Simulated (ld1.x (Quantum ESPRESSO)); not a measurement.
The numbers below are computed, except where a source is named.
**Pseudopotentials across the periodic table**

Generated with ld1.x 7.5 (TM, RRKJ, ultrasoft, PAW), atompaw 4.2 or ONCVPSP 4.0.1. The cutoff is in Ry: for ld1.x and atompaw files where the sum of valence levels is converged to 10 mRy in a Bessel basis, for ONCV files where the hardest occupied wave has 1 mHa per electron of residual kinetic energy. The error is the largest all-electron minus pseudo excitation energy over each file’s own test configurations (ionisations up to +4, promotions, holes and added fractions of an electron), all of which were solved. The labels leave out finer settings (local radius, basis sizes, second energies), which also bear on the numbers. Spin-polarised tests are not counted. The rows are a selection from randomly drawn settings: files with unsolved tests, undetermined cutoffs or missed reference levels are left out.

A true bound ghost makes a file unfit for plane-wave use even where its test errors are small: the radial tests pick states by their node count and pass the ghost by.

| element | potential | cutoff (Ry) | largest error (meV) | bound ghosts |
| --- | --- | --- | --- | --- |
| S | RRKJ, LDA (PZ), scalar-relativistic, rc 1.35/1.30 (sp), local s, core correction yes, reference 3s2 3p4 | 40 | +194 | none |
| Zn | RRKJ, PW91, scalar-relativistic, rc 0.75/0.90/1.25 (spd), local s, core correction yes, reference 3s2 3p6 3d9 4s0 4p0 | 260 | +354 | none |
| As | RRKJ, PBE, fully relativistic, rc 1.35/1.95/1.80 (spd), local smoothed, core correction yes, reference 4s2 4p3 | 25 | -19 | none |
| Hf | TM, Wu–Cohen, fully relativistic, rc 2.25/3.00/2.30 (spd), local s, core correction no, reference 5d2 6s2 6p0 | 25 | -70 | none |
| Po | TM, PBE, scalar-relativistic, rc 1.55/2.00/1.05 (spd), local smoothed, core correction yes, reference 5d10 6s1 6p5 | 90 | -188 | s |

(1) Fill in the row for Re: RRKJ, PBEsol, scalar-relativistic, rc 1.85/1.90/1.75 (spd), local s, core correction yes, reference 5p6 5d5 6s2 6p0.

(2) Fill in the row for F: RRKJ, PBE, non-relativistic, rc 0.55/1.10/1.05 (spd), local s, core correction no, reference 2s1 2p6.

(3) Fill in the row for Sr: TM, PBE, scalar-relativistic, rc 2.80/1.55/2.95 (spd), local d, core correction no, reference 4p6 4d0 5s0 5p0.

## Answers

(1) cutoff 40 Ry, largest error -905 meV, bound ghosts: none.

(2) cutoff 200 Ry, largest error +1547 meV, bound ghosts: none.

(3) cutoff 40 Ry, largest error +59 meV, bound ghosts: s.

Run times: 8 timed runs behind this needed 0.88 to 2.9 s of wall time each (median 2.2 s), on one thread (processor not recorded).
